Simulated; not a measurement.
Reactions of CH6S2Si, SMILES `C[SiH](S)S`.

Computed with an electronic-structure code on PBE0-D4/def2-TZVP structures; ΔE is electronic, products minus reactants. CCSD(T)/CBS is the MP2 limit (def2-TZVPP, def2-QZVPP) plus CCSD(T) − MP2 in def2-TZVPP, frozen cores. This one scheme is used for every species. DFT in def2-TZVPP. B3LYP here is the variant with VWN-RPA as its local correlation; programs differ in this. Elements past krypton have def2 core potentials. For Ge, Hf, Se outer-core shells are correlated without core-valence functions, which leaves a few kJ/mol of doubt a bond. Scalar relativity is left out up to krypton. Each species was taken in one conformer, which may not be the lowest.

| reaction | ωB97X-V (eV) | B3LYP-D4 (eV) | CCSD(T)/CBS(def2) (eV) |
| --- | --- | --- | --- |
| `C[SiH](S)S` + `N[SiH3]` → `C[SiH](S)N[SiH3]` + H₂S | -0.05 | -0.07 | -0.06 |
| `C[SiH](S)S` + `C[O][Al]([OH])[F]` → `C[O][Al]([F])[O]C` + `S[SiH2]S` | 1.19 | 1.17 | 1.27 |
| `C[SiH](S)S` + `C=N` → `C=N[SiH](S)S` + CH₄ | -0.40 | -0.47 | -0.41 |
| `C[SiH](S)S` + `[SiH3][O][Hf]([Cl])([Cl])[Cl]` → `C[SiH](S)O[SiH3]` + `[SH][Hf]([Cl])([Cl])[Cl]` | 0.25 | 0.19 | 0.19 |
| `C[SiH](S)S` + `CB(O)[SiH3]` → `C[Si](C)(S)S` + `OB[SiH3]` | 0.06 | 0.06 | 0.04 |
| `C[SiH](S)S` + `[OH][GeH2][SeH]` → `C[SiH](S)[SeH]` + `[OH][GeH2][SH]` | 0.11 | 0.12 | 0.09 |

Largest T1 diagnostic: 0.014, for `OB[SiH3]`.

Wall times of runs on species here: PBE0-D4/def2-TZVP vibrational analysis (16 runs), 1.7 s to 4 min each. They ran on 2 to 4 threads of various AMD EPYC, Arm Neoverse and Intel Xeon processors (where recorded), plus one NVIDIA H100 GPU for one of the runs. Some shared hosts and GPUs; development build.
